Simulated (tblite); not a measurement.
A geometry optimisation, step by step.

C5H13BGe.
Numbering: `[CH3:1]/[CH:2]=[CH:3]\[CH2:4][B:5]([CH3:6])[GeH3:7]` (hydrogens: H8, H9, H10 on C1; H11 on C2; H12 on C3; H13, H14 on C4; H15, H16, H17 on C6; H18, H19, H20 on Ge7)

Computed with GFN2-xTB (tblite), gas phase: L-BFGS steps from a force-field or distance-geometry start until the largest atomic force falls under 0.01 eV/Å. 3 of its 254 geometries are shown.

Step 0: E = -555.7592 eV, largest atomic force 1.006 eV/Å
```
atom  x, y, z in Å  |  force x, y, z in eV/Å
C1     -2.069   -0.035    1.018   -0.777  -0.182   0.172
C2     -2.201   -0.278   -0.467    0.907   0.362  -0.174
C3     -1.304    0.169   -1.360   -0.936  -0.168   0.275
C4     -0.093    0.995   -1.032    0.346  -0.314   0.457
B5      1.092    0.060   -0.478   -0.058  -0.001  -0.444
C6      1.692   -1.098   -1.393   -0.333   0.384   0.202
Ge7     1.885    0.405    1.338   -0.168  -0.125  -0.115
H8     -1.143   -0.490    1.417   -0.383   0.304  -0.167
H9     -2.070    1.055    1.227    0.121  -0.647  -0.050
H10    -2.948   -0.489    1.547    0.840   0.415  -0.366
H11    -3.051   -0.859   -0.811    0.151   0.124   0.116
H12    -1.497   -0.055   -2.409    0.236   0.069   0.213
H13     0.262    1.495   -1.934   -0.099   0.031  -0.076
H14    -0.336    1.777   -0.287   -0.078  -0.293  -0.300
H15     2.774   -0.898   -1.558   -0.676  -0.394   0.097
H16     1.570   -2.069   -0.860    0.284   0.602  -0.570
H17     1.177   -1.132   -2.366    0.407  -0.314   0.336
H18     1.139    1.579    2.014    0.523  -0.480   0.054
H19     3.388    0.749    1.200   -0.581  -0.122   0.443
H20     1.728   -0.869    2.216    0.272   0.746  -0.104
```

Step 126: E = -556.0631 eV, largest atomic force 0.045 eV/Å
```
atom  x, y, z in Å  |  force x, y, z in eV/Å
C1     -2.116    0.255    1.122   -0.008  -0.010  -0.010
C2     -2.075   -0.407   -0.220    0.012  -0.002  -0.008
C3     -1.229   -0.107   -1.197    0.000   0.016  -0.016
C4     -0.146    0.939   -1.122   -0.005  -0.011  -0.002
B5      1.121    0.129   -0.641   -0.008   0.008  -0.001
C6      1.851   -0.838   -1.639    0.004  -0.001   0.012
Ge7     1.718    0.206    1.287   -0.023  -0.010   0.000
H8     -1.194    0.071    1.678   -0.001  -0.008  -0.014
H9     -2.228    1.334    1.017    0.004   0.000   0.000
H10    -2.950   -0.121    1.708    0.003   0.010   0.006
H11    -2.813   -1.179   -0.392    0.005   0.004   0.007
H12    -1.277   -0.654   -2.130    0.006   0.010   0.043
H13    -0.028    1.383   -2.113   -0.006  -0.012   0.011
H14    -0.446    1.725   -0.427    0.011  -0.004  -0.018
H15     2.898   -1.008   -1.388    0.004   0.013  -0.004
H16     1.365   -1.815   -1.568    0.005  -0.001   0.003
H17     1.796   -0.544   -2.686   -0.014   0.007  -0.013
H18     1.223    1.365    2.104    0.001  -0.001  -0.006
H19     3.201    0.249    1.502    0.017   0.000   0.002
H20     1.323   -0.972    2.128   -0.008  -0.006   0.010
```

Step 253: E = -556.0953 eV, largest atomic force 0.009 eV/Å
```
atom  x, y, z in Å  |  force x, y, z in eV/Å
C1     -2.068    0.337    1.198    0.006  -0.001  -0.004
C2     -2.009   -0.420   -0.085   -0.001  -0.001  -0.007
C3     -1.213   -0.179   -1.120    0.002   0.004  -0.002
C4     -0.179    0.913   -1.226   -0.003   0.001  -0.002
B5      1.078    0.122   -0.709    0.002   0.007  -0.002
C6      1.962   -0.697   -1.713    0.002  -0.001   0.002
Ge7     1.527    0.062    1.258   -0.008   0.000  -0.002
H8     -1.652   -0.269    2.005    0.000  -0.003   0.004
H9     -1.505    1.265    1.150    0.005   0.003   0.001
H10    -3.103    0.563    1.455   -0.007  -0.002   0.005
H11    -2.711   -1.242   -0.155    0.002  -0.005   0.000
H12    -1.269   -0.830   -1.982   -0.003   0.000   0.004
H13    -0.121    1.240   -2.265    0.002   0.001   0.000
H14    -0.466    1.767   -0.612    0.000   0.001   0.001
H15     2.921   -0.185   -1.824   -0.002  -0.005   0.001
H16     2.206   -1.691   -1.335   -0.001   0.001  -0.006
H17     1.544   -0.807   -2.712    0.001  -0.001   0.008
H18     1.138    1.242    2.099    0.000   0.004  -0.003
H19     2.986   -0.099    1.573    0.003  -0.004  -0.001
H20     0.928   -1.083    2.020   -0.002   0.001   0.002
```

Q: Summarise the path.

A: The energy falls by 32.43 kJ/mol from step 0 to step 253; nine tenths of that is first reached at step 121. It rises by more than 0.2 meV at step 108. The largest force goes from 1.006 to 0.009 eV/Å. Among the bonds Ge7–H20 changes most, from 1.556 to 1.500 Å; the atoms move by 0.670 Å rms after alignment.

Q: Follow the three bonds and two angles with the largest change from start to end.

A: 
```json
{"step": "0", "E above end (kJ/mol)": "32.43", "largest force (eV/Å)": "1.006", "Ge7–H20 (Å)": "1.556", "Ge7–H19 (Å)": "1.548", "Ge7–H18 (Å)": "1.546", "C3–C4–B5 (°)": "110.5", "B5–Ge7–H18 (°)": "109.5"}
{"step": "11", "E above end (kJ/mol)": "5.45", "largest force (eV/Å)": "0.160", "Ge7–H20 (Å)": "1.499", "Ge7–H19 (Å)": "1.501", "Ge7–H18 (Å)": "1.501", "C3–C4–B5 (°)": "111.0", "B5–Ge7–H18 (°)": "115.8"}
{"step": "22", "E above end (kJ/mol)": "4.99", "largest force (eV/Å)": "0.038", "Ge7–H20 (Å)": "1.502", "Ge7–H19 (Å)": "1.501", "Ge7–H18 (Å)": "1.500", "C3–C4–B5 (°)": "111.3", "B5–Ge7–H18 (°)": "115.6"}
{"step": "33", "E above end (kJ/mol)": "4.85", "largest force (eV/Å)": "0.019", "Ge7–H20 (Å)": "1.501", "Ge7–H19 (Å)": "1.500", "Ge7–H18 (Å)": "1.500", "C3–C4–B5 (°)": "111.3", "B5–Ge7–H18 (°)": "115.8"}
{"step": "44", "E above end (kJ/mol)": "4.76", "largest force (eV/Å)": "0.021", "Ge7–H20 (Å)": "1.501", "Ge7–H19 (Å)": "1.500", "Ge7–H18 (Å)": "1.500", "C3–C4–B5 (°)": "110.4", "B5–Ge7–H18 (°)": "116.0"}
{"step": "55", "E above end (kJ/mol)": "4.70", "largest force (eV/Å)": "0.015", "Ge7–H20 (Å)": "1.501", "Ge7–H19 (Å)": "1.500", "Ge7–H18 (Å)": "1.500", "C3–C4–B5 (°)": "109.7", "B5–Ge7–H18 (°)": "116.0"}
{"step": "66", "E above end (kJ/mol)": "4.64", "largest force (eV/Å)": "0.026", "Ge7–H20 (Å)": "1.500", "Ge7–H19 (Å)": "1.501", "Ge7–H18 (Å)": "1.501", "C3–C4–B5 (°)": "109.4", "B5–Ge7–H18 (°)": "116.1"}
{"step": "77", "E above end (kJ/mol)": "4.52", "largest force (eV/Å)": "0.038", "Ge7–H20 (Å)": "1.499", "Ge7–H19 (Å)": "1.501", "Ge7–H18 (Å)": "1.502", "C3–C4–B5 (°)": "109.2", "B5–Ge7–H18 (°)": "115.9"}
{"step": "88", "E above end (kJ/mol)": "4.38", "largest force (eV/Å)": "0.018", "Ge7–H20 (Å)": "1.502", "Ge7–H19 (Å)": "1.501", "Ge7–H18 (Å)": "1.501", "C3–C4–B5 (°)": "109.1", "B5–Ge7–H18 (°)": "115.6"}
{"step": "99", "E above end (kJ/mol)": "4.26", "largest force (eV/Å)": "0.041", "Ge7–H20 (Å)": "1.503", "Ge7–H19 (Å)": "1.500", "Ge7–H18 (Å)": "1.502", "C3–C4–B5 (°)": "107.6", "B5–Ge7–H18 (°)": "115.9"}
{"step": "110", "E above end (kJ/mol)": "3.65", "largest force (eV/Å)": "0.046", "Ge7–H20 (Å)": "1.503", "Ge7–H19 (Å)": "1.499", "Ge7–H18 (Å)": "1.500", "C3–C4–B5 (°)": "104.7", "B5–Ge7–H18 (°)": "116.5"}
{"step": "121", "E above end (kJ/mol)": "3.23", "largest force (eV/Å)": "0.034", "Ge7–H20 (Å)": "1.501", "Ge7–H19 (Å)": "1.501", "Ge7–H18 (Å)": "1.502", "C3–C4–B5 (°)": "104.1", "B5–Ge7–H18 (°)": "116.9"}
{"step": "132", "E above end (kJ/mol)": "3.05", "largest force (eV/Å)": "0.021", "Ge7–H20 (Å)": "1.502", "Ge7–H19 (Å)": "1.502", "Ge7–H18 (Å)": "1.501", "C3–C4–B5 (°)": "103.1", "B5–Ge7–H18 (°)": "116.9"}
{"step": "143", "E above end (kJ/mol)": "2.74", "largest force (eV/Å)": "0.035", "Ge7–H20 (Å)": "1.501", "Ge7–H19 (Å)": "1.501", "Ge7–H18 (Å)": "1.501", "C3–C4–B5 (°)": "102.0", "B5–Ge7–H18 (°)": "115.8"}
{"step": "154", "E above end (kJ/mol)": "2.47", "largest force (eV/Å)": "0.049", "Ge7–H20 (Å)": "1.501", "Ge7–H19 (Å)": "1.499", "Ge7–H18 (Å)": "1.502", "C3–C4–B5 (°)": "100.9", "B5–Ge7–H18 (°)": "116.3"}
{"step": "165", "E above end (kJ/mol)": "1.79", "largest force (eV/Å)": "0.047", "Ge7–H20 (Å)": "1.500", "Ge7–H19 (Å)": "1.499", "Ge7–H18 (Å)": "1.500", "C3–C4–B5 (°)": "100.6", "B5–Ge7–H18 (°)": "117.1"}
{"step": "176", "E above end (kJ/mol)": "1.23", "largest force (eV/Å)": "0.073", "Ge7–H20 (Å)": "1.501", "Ge7–H19 (Å)": "1.500", "Ge7–H18 (Å)": "1.500", "C3–C4–B5 (°)": "100.3", "B5–Ge7–H18 (°)": "117.1"}
{"step": "187", "E above end (kJ/mol)": "0.74", "largest force (eV/Å)": "0.045", "Ge7–H20 (Å)": "1.501", "Ge7–H19 (Å)": "1.503", "Ge7–H18 (Å)": "1.501", "C3–C4–B5 (°)": "99.5", "B5–Ge7–H18 (°)": "117.4"}
{"step": "198", "E above end (kJ/mol)": "0.49", "largest force (eV/Å)": "0.023", "Ge7–H20 (Å)": "1.500", "Ge7–H19 (Å)": "1.502", "Ge7–H18 (Å)": "1.500", "C3–C4–B5 (°)": "98.7", "B5–Ge7–H18 (°)": "117.1"}
{"step": "209", "E above end (kJ/mol)": "0.39", "largest force (eV/Å)": "0.016", "Ge7–H20 (Å)": "1.500", "Ge7–H19 (Å)": "1.502", "Ge7–H18 (Å)": "1.502", "C3–C4–B5 (°)": "99.6", "B5–Ge7–H18 (°)": "116.8"}
{"step": "220", "E above end (kJ/mol)": "0.18", "largest force (eV/Å)": "0.032", "Ge7–H20 (Å)": "1.500", "Ge7–H19 (Å)": "1.502", "Ge7–H18 (Å)": "1.502", "C3–C4–B5 (°)": "100.0", "B5–Ge7–H18 (°)": "117.9"}
{"step": "231", "E above end (kJ/mol)": "0.12", "largest force (eV/Å)": "0.017", "Ge7–H20 (Å)": "1.500", "Ge7–H19 (Å)": "1.502", "Ge7–H18 (Å)": "1.501", "C3–C4–B5 (°)": "99.9", "B5–Ge7–H18 (°)": "118.0"}
{"step": "242", "E above end (kJ/mol)": "0.05", "largest force (eV/Å)": "0.034", "Ge7–H20 (Å)": "1.500", "Ge7–H19 (Å)": "1.502", "Ge7–H18 (Å)": "1.500", "C3–C4–B5 (°)": "99.1", "B5–Ge7–H18 (°)": "117.8"}
{"step": "253", "E above end (kJ/mol)": "0.00", "largest force (eV/Å)": "0.009", "Ge7–H20 (Å)": "1.500", "Ge7–H19 (Å)": "1.501", "Ge7–H18 (Å)": "1.501", "C3–C4–B5 (°)": "99.2", "B5–Ge7–H18 (°)": "117.7"}
```

What follows is the cost of the whole relaxation. The run took 3.1 s of wall time on one thread, Intel Xeon at 2.70 GHz (x86_64) (shared host).
